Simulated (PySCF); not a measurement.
Ga(H)2(F)(OH2) (FGaH4O), SMILES O.[F][GaH2] (of its parts, which are bonded in the computed structure), neutral, multiplicity 1. Atoms are numbered in the order given.

```xyz
7

Ga     0.3561    -0.4289    -0.0501
H      0.6090    -1.2289     1.2703
H      1.2515    -0.2025    -1.3221
F     -1.4307    -0.2269    -0.4170
O      0.0539     1.6230     0.6246
H     -0.8918     1.5187     0.3586
H      0.4360     2.2674     0.0016
```

Coordinates come from a PBE-D3(BJ)/def2-TZVP optimisation.

Level of theory: r2SCAN/def2-TZVPD in PySCF.

The molecule is in vacuum.

| Quantity | Result |
|---|---|
| total energy | -2102.36915 hartree |
| highest occupied level | -7.41 eV |
| lowest empty level | -0.91 eV |
| orbital gap | 6.50 eV |
| dipole moment | 0.625 e·Å |
| quadrupole, principal values (traceless, Buckingham form, about the centre of nuclear charge) | -6.96, -3.15, 10.11 D·Å |
| mean static polarisability | 40.0 bohr³ (5.93 Å³) |
| polarisability, principal values | 36.9, 40.6, 42.6 bohr³ |
